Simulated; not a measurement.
Input file:

```yaml
crystal:
  periodic: [false, false, false]
  atoms:
    - { symbol: Ta, position_ang: [0.0, 0.0, 0.0] }
    - { symbol: Cl, position_ang: [2.82, 0.0, 0.0] }
    - { symbol: F, position_ang: [0.0, 0.0, 1.93] }
    - { symbol: F, position_ang: [0.0, 0.0, -1.93] }
    - { symbol: F, position_ang: [-0.965, 1.6714, 0.0] }
    - { symbol: O, position_ang: [-1.01, -1.7493, 0.0] }
    - { symbol: H, position_ang: [-1.6563, -1.7655, 0.776] }
    - { symbol: Si, position_ang: [0.9018, -2.2972, 1.4454] }
    - { symbol: H, position_ang: [0.0835, -3.4515, 1.0858] }
    - { symbol: H, position_ang: [2.2969, -2.5672, 1.1102] }
    - { symbol: H, position_ang: [0.7861, -2.0472, 2.8792] }
    - { symbol: H, position_ang: [2.261, -1.3294, 0.8365] }
basis:
  gaussian: { orbitals: def2-SVP }
hamiltonian:
  xc: hf
relax:
  f_tol: 0.15
  max_steps: 25
  restrain:
    - { distance: [0, 7], at: 2.56, k: 30.0 }
    - { distance: [11, 1], at: 1.37, k: 30.0 }
    - { distance: [0, 1], at: 3.67, k: 30.0 }
    - { distance: [11, 7], at: 2.66, k: 30.0 }
```

Run as:

```bash
$ dft run input.yaml --threads 4 --pin off --max-ram 5120MiB --backend cpu --events-out ev --progress --plain --runs-dir out
```

Hardware: 4 threads of Arm Neoverse V2, with other jobs on the host.

Q: Roughly how long does this run take, and how much memory?

A: 38 s, with a peak of 0.45 GiB, for 21 ionic steps.
